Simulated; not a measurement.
All-electron atom: Es in [Rn] 5f11 7s2. All-electron calculation, scalar-relativistic Kohn-Sham, PBEsol, spin-polarised, spherical densities, finite nucleus; open shells are filled with parallel spins first (spin-orbit coupling, left out, can overturn this in heavy ions); Fermi nuclear charge, rms radius 5.85 fm (estimated from 0.836 A^(1/3) + 0.57 fm). Program: a radial shooting solver on a logarithmic mesh with Libxc functionals.

Unscreened Slater integrals over Kohn-Sham orbitals (cm^-1). They are taken over the spin-up orbitals.

integral,value
"F0(7s,7s)",51501
"F0(7s,5f)",65982
"G3(7s,5f)",3269.7
"F0(7s,6p)",64229
"G1(7s,6p)",6010.8
"F0(5f,5f)",175680
"F2(5f,5f)",85755
"F4(5f,5f)",55618
"F6(5f,5f)",40718
"F0(5f,6p)",137770
"F2(5f,6p)",59598
"G2(5f,6p)",39126
"G4(5f,6p)",28633
"F0(6p,6p)",121590
"F2(6p,6p)",66059

Derived for the open shells (J is the average intra-shell exchange parameter used in DFT+U). 5f: F4/F2 = 0.649, F6/F2 = 0.475, J = (286 F2 + 195 F4 + 250 F6)/6435 = 7079 cm^-1.

The run behind this took 0.33 s of wall time on one thread (processor not recorded).
